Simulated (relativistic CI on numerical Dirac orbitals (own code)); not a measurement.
Level scheme of Pa39+

Computed by Dirac-Coulomb-Breit CI, separate exchange-only KLI orbitals for each configuration, model QED, unscaled Slater integrals (own radial code, finite nucleus).

Configurations in the expansion (outside the closed core [Ar] 3d10): 4s²4p⁶4d¹⁰4f⁶, 4s²4p⁶4d⁹4f⁷, 4s²4p⁶4d¹⁰4f⁵5s, 4s²4p⁵4d¹⁰4f⁷, 4s²4p⁶4d¹⁰4f⁵5p, 4s²4p⁶4d¹⁰4f⁴5s², 4s²4p⁶4d¹⁰4f⁴5s5p, 4p⁶4d¹⁰4f⁸, 4s²4p⁶4d¹⁰4f⁵6p. Levels of other configurations are missing.

The lowest level is 4s²4p⁶4d¹⁰4f⁶ ⁵D0, with 42 % of that term; Hund's rules for 4s²4p⁶4d¹⁰4f⁶ give ⁷F with J = 0, of which the calculation keeps J, while another term leads.

```csv
No.,Configuration,Term,J,E (eV),%,Landé g,Lifetime (s)
1,4s²4p⁶4d¹⁰4f⁶,⁵D,0,0.0000,42,,
2,4s²4p⁶4d¹⁰4f⁶,⁵D,1,8.3593,50,1.494,7.34e-05
3,4s²4p⁶4d¹⁰4f⁶,⁷F,2,13.4858,48,1.382,2.47e-04
4,4s²4p⁶4d¹⁰4f⁶,³H,6,15.9610,20,1.087,
5,4s²4p⁶4d¹⁰4f⁶,⁷F,3,16.3899,44,1.311,1.36e-03
6,4s²4p⁶4d¹⁰4f⁶,⁷F,4,18.3242,37,1.277,5.26e-03
7,4s²4p⁶4d¹⁰4f⁶,⁷F,5,19.0740,27,1.236,3.97e-03
8,4s²4p⁶4d¹⁰4f⁶,⁷F,0,19.6928,61,,1.92e-05
9,4s²4p⁶4d¹⁰4f⁶,³F,2,23.2359,26,1.027,3.31e-05
10,4s²4p⁶4d¹⁰4f⁶,⁷F,6,23.4900,25,1.108,8.62e-05
11,4s²4p⁶4d¹⁰4f⁶,⁷F,3,24.8109,26,1.035,5.64e-05
12,4s²4p⁶4d¹⁰4f⁶,⁷F,1,24.9161,39,1.275,3.36e-05
13,4s²4p⁶4d¹⁰4f⁶,⁷F,4,26.4701,30,1.053,7.69e-05
14,4s²4p⁶4d¹⁰4f⁶,⁵L,7,26.8089,36,1.025,8.65e-05
15,4s²4p⁶4d¹⁰4f⁶,⁷F,5,26.9331,30,1.055,7.35e-05
16,4s²4p⁶4d¹⁰4f⁶,⁵D,2,28.3262,37,1.169,7.23e-05
17,4s²4p⁶4d¹⁰4f⁶,³M,10,29.0413,34,1.054,
18,4s²4p⁶4d¹⁰4f⁶,³H,5,29.1644,18,1.064,7.46e-05
19,4s²4p⁶4d¹⁰4f⁶,⁵L,8,29.5212,29,1.038,4.37e-03
20,4s²4p⁶4d¹⁰4f⁶,³F,3,29.9199,20,1.068,2.52e-04
21,4s²4p⁶4d¹⁰4f⁶,⁵H,4,30.1391,27,1.043,2.06e-04
22,4s²4p⁶4d¹⁰4f⁶,⁵L,6,30.7403,16,1.086,1.40e-04
23,4s²4p⁶4d¹⁰4f⁶,⁵G,2,30.8757,32,1.102,3.42e-05
24,4s²4p⁶4d¹⁰4f⁶,⁵L,9,31.3267,31,1.061,6.98e-03
25,4s²4p⁶4d¹⁰4f⁶,³G,4,32.0888,21,1.012,1.80e-04
26,4s²4p⁶4d¹⁰4f⁶,⁵G,3,32.4325,20,1.092,3.34e-05
27,4s²4p⁶4d¹⁰4f⁶,⁵I,5,32.6326,24,1.062,1.15e-04
28,4s²4p⁶4d¹⁰4f⁶,⁵K,6,32.9187,23,1.057,7.40e-05
29,4s²4p⁶4d¹⁰4f⁶,⁵I,7,33.1872,21,1.064,2.83e-04
30,4s²4p⁶4d¹⁰4f⁶,⁵I,6,33.9856,22,1.057,3.46e-04
31,4s²4p⁶4d¹⁰4f⁶,⁵K,8,33.9920,25,1.039,8.31e-04
32,4s²4p⁶4d¹⁰4f⁶,⁵D,0,34.1941,67,,3.67e-05
33,4s²4p⁶4d¹⁰4f⁶,³H,4,34.4021,22,1.011,5.05e-05
34,4s²4p⁶4d¹⁰4f⁶,⁵K,5,35.3610,26,1.019,6.46e-05
35,4s²4p⁶4d¹⁰4f⁶,⁵G,3,35.3876,28,1.063,2.75e-05
36,4s²4p⁶4d¹⁰4f⁶,⁵K,7,35.6428,21,1.085,2.87e-04
37,4s²4p⁶4d¹⁰4f⁶,⁵F,1,36.1364,35,0.737,1.47e-05
38,4s²4p⁶4d¹⁰4f⁶,⁵G,2,36.3165,42,0.846,1.08e-04
39,4s²4p⁶4d¹⁰4f⁶,³H,6,36.3949,22,1.089,3.36e-05
40,4s²4p⁶4d¹⁰4f⁶,³F,4,36.9447,27,1.113,2.81e-05
41,4s²4p⁶4d¹⁰4f⁶,⁵I,8,37.1053,35,1.127,2.57e-04
42,4s²4p⁶4d¹⁰4f⁶,³F,3,37.7304,23,1.071,5.36e-05
43,4s²4p⁶4d¹⁰4f⁶,⁵G,2,38.0030,28,1.018,2.47e-05
44,4s²4p⁶4d¹⁰4f⁶,⁵L,10,38.6356,41,1.047,7.42e-05
45,4s²4p⁶4d¹⁰4f⁶,³H,5,38.7239,33,1.073,3.83e-05
46,4s²4p⁶4d¹⁰4f⁶,⁵D,3,39.3922,35,1.071,3.50e-05
47,4s²4p⁶4d¹⁰4f⁶,⁵F,4,39.4582,25,1.188,1.07e-04
48,4s²4p⁶4d¹⁰4f⁶,⁵H,6,39.6530,26,1.066,1.12e-04
49,4s²4p⁶4d¹⁰4f⁶,⁵F,5,39.7954,30,1.163,4.80e-05
50,4s²4p⁶4d¹⁰4f⁶,⁵L,9,40.0020,41,1.034,9.34e-05
51,4s²4p⁶4d¹⁰4f⁶,³P,1,40.0957,39,1.255,4.64e-05
52,4s²4p⁶4d¹⁰4f⁶,³I,7,40.2346,27,1.082,5.16e-05
53,4s²4p⁶4d¹⁰4f⁶,³M,8,40.3761,32,1.017,4.51e-05
54,4s²4p⁶4d¹⁰4f⁶,⁵D,4,40.6503,25,1.108,4.96e-05
55,4s²4p⁶4d¹⁰4f⁶,³O,11,41.2305,65,1.031,1.49e-04
56,4s²4p⁶4d¹⁰4f⁶,³F,4,41.2510,25,1.091,5.24e-05
57,4s²4p⁶4d¹⁰4f⁶,⁵H,5,41.5236,25,1.079,5.52e-05
58,4s²4p⁶4d¹⁰4f⁶,⁵G,6,41.6283,27,1.080,3.14e-05
59,4s²4p⁶4d¹⁰4f⁶,³O,12,41.8805,56,1.041,7.43e-01
60,4s²4p⁶4d¹⁰4f⁶,⁵I,7,42.3366,32,1.087,8.59e-05
61,4s²4p⁶4d¹⁰4f⁶,⁵P,1,42.4412,37,1.467,2.49e-05
62,4s²4p⁶4d¹⁰4f⁶,⁵I,6,42.6644,27,1.032,5.61e-05
63,4s²4p⁶4d¹⁰4f⁶,⁵K,9,42.6880,39,1.081,5.14e-05
64,4s²4p⁶4d¹⁰4f⁶,³G,5,42.8191,30,1.100,4.61e-05
65,4s²4p⁶4d¹⁰4f⁶,⁵G,3,42.9655,22,1.022,3.43e-05
66,4s²4p⁶4d¹⁰4f⁶,³F,2,43.2889,26,1.048,7.61e-05
67,4s²4p⁶4d¹⁰4f⁶,⁵G,4,43.5399,19,0.993,4.69e-05
68,4s²4p⁶4d¹⁰4f⁶,³I,5,43.8497,29,0.994,6.54e-05
69,4s²4p⁶4d¹⁰4f⁶,³M,8,43.8690,44,1.013,8.40e-05
70,4s²4p⁶4d¹⁰4f⁶,³P,0,44.1621,44,,2.50e-05
```

Energies count from the lowest computed level; lifetimes are radiative, by E1, M1, E2, M2 decay to levels of this space only; some are left blank where a channel outside the calculation adds to the decay or the decay crosses a small, uncertain gap.

The mean weight of the leading LS term, summed over parents, in these 70 levels is 32 %, and that of the leading jj configuration (from the same eigenvectors) 71 %, so jj coupling describes them better and the LS labels are nominal.

At this charge energies of transitions that change n are usually good to better than 1 %, and those within a shell (Δn = 0) to a few per cent. Terms inside the open d or f shell come out 10 to 20 % too wide with unscaled integrals.

LS names give the leading component of a level, which can be under half, so a name can repeat, a term be missing and a line seem to break the LS rules.

Cost: the run behind this took 18 s of wall time on one thread (processor not recorded).
